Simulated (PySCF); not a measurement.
## Diatomic cations of Zn with the halogens

PBE with double-zeta basis sets in PySCF, for the lowest determinant that a PBE0 search found; no spin–orbit coupling. De refers to high-spin ground-configuration atoms (the charge goes to the atom of lower measured ionisation energy or higher electron affinity, which is not always the lowest computed limit). A positive dipole points towards Zn; it is taken about the centre of mass and depends on that origin.

| M | basis | charged atom | state (unpaired electrons) | Re (Å) | ωe (cm⁻¹) | De (eV) | μ (D) |
| --- | --- | --- | --- | --- | --- | --- | --- |
| F | x2c-SVPall | Zn+ | singlet (closed shell) | 1.739 | 676 | 3.17 | 5.15 |
| Cl | x2c-SVPall | Zn+ | singlet (closed shell) | 2.082 | 434 | 2.77 | 4.62 |
| Br | pcseg-1 | Zn+ | singlet (closed shell) | 2.216 | 327 | 2.59 | 6.32 |
| I | def2-SVP | Zn+ | singlet (closed shell) | 2.399 | 263 | 2.48 | 6.61 |
| At | def2-SVP | At+ | singlet (closed shell) | 2.491 | 232 | n/a | 7.14 |

The shortest bond is that of ZnF⁺ (1.739 Å), the longest that of ZnAt⁺ (2.491 Å).

The rows differ in basis set, which adds steps of its own.

Relativity is treated differently too: F spin-free X2C; Cl spin-free X2C; Br no relativity; I scalar-relativistic core potentials; At scalar-relativistic core potentials.

De is n/a where a free atom or ion gave no sound limit at this level.

Down a group bonds as a rule get longer and wavenumbers fall, partly through the reduced mass; this series shows no clear exception.

These are scalar-relativistic numbers at best; spin–orbit coupling would shift them, the dissociation energy most. For an ion De counts to the pair picked by the measured ionisation energies or electron affinities, which need not be the lowest pair at this level.
